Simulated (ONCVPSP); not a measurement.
# How hard is this Es ONCV potential?

```json
{
 "Element": "einsteinium",
 "Generator": "ONCVPSP 4.0.1",
 "Type": "optimised norm-conserving Vanderbilt (ONCV)",
 "Functional": "LDA (Perdew-Zunger)",
 "Relativity": "scalar-relativistic",
 "Frozen core": "[Xe] 4f14 5d10",
 "Valence charge": "21",
 "Reference configuration": "5f11 6s2 6p6 6d0.5 7s1.5",
 "Partial waves": "6s+7s: rc 2.35 bohr, ncon 3, nbas 7, qcut 6.7 1/bohr, 2 projectors; 6p: rc 1.75 bohr, ncon 3, nbas 6, qcut 4.5 1/bohr, 1 projector; 6d: rc 3.30 bohr, ncon 4, nbas 8, qcut 4 1/bohr, 2 projectors, debl 1.9 Ha; 5f: rc 1.35 bohr, ncon 4, nbas 9, qcut 10.5 1/bohr, local",
 "Local potential": "the f channel",
 "Core correction": "Teter function, fcfact 5, rcfact 1.6"
}
```

Q: For each optimised wave give the share of its norm inside rc, the residual kinetic energy above qcut (Ha) and the cutoffs (Ha) for errors of 10, 1, 0.1 and 0.01 mHa per electron.

A:

| wave | norm inside rc | residual KE | 10 mHa | 1 mHa | 0.1 mHa | 0.01 mHa |
| --- | --- | --- | --- | --- | --- | --- |
| 6s | 0.985 | 1.2e-08 | 9.3 | 12.9 | 15.6 | 17.9 |
| 7s | 0.106 | 7.2e-09 | 6.3 | 11.2 | 14.5 | 17.0 |
| 6p | 0.634 | 2.9e-03 | 5.1 | 25.0 | 50.3 | 99.7 |
| 6d | 0.458 | 2.8e-06 | 3.6 | 5.2 | 6.4 | 7.4 |
| d projector 2 | 0.223 | 1.6e-04 | 5.4 | 6.9 | 8.9 | 18.0 |
| 5f | 0.719 | 4.0e-04 | 45.2 | 52.5 | 126.1 | 196.6 |

The occupied waves need 53 Ha and 126 Ha for 1 and 0.1 mHa. Note: ghosts flagged at negative energy: s at -205.1 eV, p at -83.6 eV; GHOST(+) flagged for d at 402.2 eV. A true bound ghost makes a file unfit for plane-wave use. 2 of 4 tests not solved or not reliable.

Time and hardware: the ONCVPSP run behind this took 3.6 s (wall time) on one thread (processor not recorded).
